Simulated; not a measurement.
All-electron atom: the germanium ion Ge+ in [Ar] 3d9.75 4s2 4p1 5p0.25 (fractional occupations, a model configuration). All-electron calculation, scalar-relativistic Kohn-Sham, PBEsol, spin-polarised, spherical densities, finite nucleus; open shells are filled with parallel spins first; Fermi nuclear charge, rms radius 4.0742 fm. Program: a radial shooting solver on a logarithmic mesh with Libxc functionals.

Normalised radial functions P(r) = r R(r), r in bohr:

r	3d down	4p down	5p up
0.002882	0.0000	0.0009	0.0003
0.003355	0.0000	0.0012	0.0004
0.003906	0.0000	0.0015	0.0006
0.004547	0.0000	0.0020	0.0007
0.005294	0.0001	0.0027	0.0010
0.006163	0.0001	0.0036	0.0013
0.007175	0.0002	0.0047	0.0017
0.008352	0.0003	0.0062	0.0023
0.009723	0.0004	0.0082	0.0030
0.01132	0.0006	0.0107	0.0039
0.01318	0.0009	0.0140	0.0051
0.01534	0.0014	0.0182	0.0066
0.01772	0.0021	0.0232	0.0084
0.02063	0.0032	0.0298	0.0109
0.02401	0.0049	0.0381	0.0139
0.02795	0.0074	0.0482	0.0176
0.03254	0.0111	0.0604	0.0220
0.03788	0.0166	0.0748	0.0272
0.0441	0.0245	0.0912	0.0332
0.05134	0.0360	0.1095	0.0398
0.05977	0.0523	0.1287	0.0468
0.06958	0.0750	0.1476	0.0537
0.08101	0.1063	0.1644	0.0598
0.09431	0.1483	0.1763	0.0641
0.1098	0.2036	0.1801	0.0655
0.1278	0.2742	0.1723	0.0626
0.1488	0.3617	0.1495	0.0542
0.1732	0.4661	0.1091	0.0395
0.2017	0.5853	0.0508	0.0182
0.2348	0.7146	-0.0228	-0.0087
0.2733	0.8458	-0.1054	-0.0387
0.3182	0.9684	-0.1869	-0.0683
0.3704	1.0698	-0.2543	-0.0926
0.4312	1.1372	-0.2937	-0.1064
0.502	1.1607	-0.2937	-0.1056
0.5844	1.1362	-0.2476	-0.0876
0.6803	1.0658	-0.1558	-0.0528
0.792	0.9577	-0.0258	-0.0040
0.922	0.8232	0.1293	0.0535
1.073	0.6756	0.2928	0.1125
1.25	0.5276	0.4466	0.1651
1.455	0.3905	0.5735	0.2029
1.693	0.2722	0.6594	0.2178
1.971	0.1772	0.6944	0.2030
2.277	0.1096	0.6776	0.1578
2.651	0.0603	0.6117	0.0778
3.086	0.0298	0.5098	-0.0281
3.592	0.0130	0.3907	-0.1469
4.182	0.0049	0.2732	-0.2624
4.868	0.0016	0.1722	-0.3572
5.668	0.0004	0.0972	-0.4192
6.598	0.0001	0.0483	-0.4396
7.681	0.0000	0.0203	-0.4007
8.942	0.0000	0.0071	-0.3186
10.41	0.0000	0.0020	-0.2223
12.12	0.0000	0.0005	-0.1341
14.11	0.0000	0.0001	-0.0678
16.42	0.0000	0.0000	-0.0280
19.12	0.0000	0.0000	-0.0092
22.26	0.0000	0.0000	-0.0024

3d down: eigenvalue -42.097 eV, 0 radial nodes, <r> = 0.725 bohr, 90 % of the charge inside 1.22 bohr. 4p down (empty): eigenvalue -12.126 eV, 2 radial nodes at r = 0.225, 0.813 bohr, <r> = 2.45 bohr, 90 % of the charge inside 3.73 bohr. 5p up: eigenvalue -3.781 eV, 3 radial nodes at r = 0.224, 0.801, 2.97 bohr, <r> = 6.98 bohr, 90 % of the charge inside 10.0 bohr.

The calculation behind this took 0.3 s of wall time on one thread (processor not recorded).
